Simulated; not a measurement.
Program: an electronic-structure code.

The input (input.yaml):

```yaml
crystal:
  periodic: [false, false, false]
  atoms:
    - { symbol: B, position_ang: [-0.038565, -0.080958, -0.097398] }
    - { symbol: F, position_ang: [0.126133, -0.141699, 1.230975] }
    - { symbol: O, position_ang: [0.958863, -0.380647, -0.964178] }
    - { symbol: H, position_ang: [1.777971, -0.635772, -0.503908] }
    - { symbol: F, position_ang: [-1.225501, 0.287177, -0.57039] }
basis:
  gaussian: { orbitals: def2-SVP }
hamiltonian:
  xc: pbe
  dispersion: d4
md:
  timestep: 0.5
  n_steps: 25
  ensemble: nve
  temperature: 400.0
  initial_velocities: maxwell_boltzmann
  seed: 560693
  masses: [{ species: B, mass: 0.0 }]
```

Run as:

```bash
$ dft run input.yaml --threads 1 --pin off --max-ram 2048MiB --backend cpu --events-out ev --progress --plain --runs-dir out
```

Question: What does the program answer?

Answer: The input was rejected before any iteration.

```
Error: invalid value for `md.masses[].mass`: must be finite and > 0; got 0 u
```

Cost: the PBE-D4/def2-SVP dynamics run behind this (5 atoms in its input) lasted 0.02 s of wall time on one thread of Arm Neoverse V2. The host was shared with other jobs. The program was a development build.
